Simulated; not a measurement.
Initial-state core-level shifts of neutral fermium when its valence configuration changes from [Rn] 5f12 7s2. All-electron calculation, scalar-relativistic Kohn-Sham, PBE, spin-polarised, spherical densities, finite nucleus; open shells are filled with parallel spins first (spin-orbit coupling, left out, can overturn this in heavy ions); Fermi nuclear charge, rms radius 5.89 fm (estimated from 0.836 A^(1/3) + 0.57 fm). Program: a radial shooting solver on a logarithmic mesh with Libxc functionals. Shifts are changes of the shell-averaged eigenvalues in eV (positive: less bound); the change of the density at the nucleus, which sets a Mossbauer isomer shift, is in e/bohr^3, on a base of 1.368e+07.

valence,2s,4s,4f,5d,density at nucleus
5f11 6d1 7s2,-5.689,-5.953,-5.975,-5.565,+243
5f11 7s2 7p1,-8.399,-8.639,-8.660,-8.294,+330
5f13 7s1,+5.247,+5.442,+5.460,+5.276,-404
5f12 7s1 7p1,-1.716,-1.709,-1.708,-1.722,-226
5f12 6d0.5 7s1.5,+0.023,+0.019,+0.020,+0.035,-122
5f12 6d0.5 7s0.5 7p1,-1.543,-1.541,-1.539,-1.536,-365
5f10 6d2 7s2,-11.318,-11.896,-11.941,-10.937,+490
5f11.5 7s2 7p0.5,-4.131,-4.246,-4.257,-4.100,+160

Timing: 9 timed runs behind this took 0.29 to 1.8 s of wall time each (median 0.31 s), on one thread (processor not recorded).
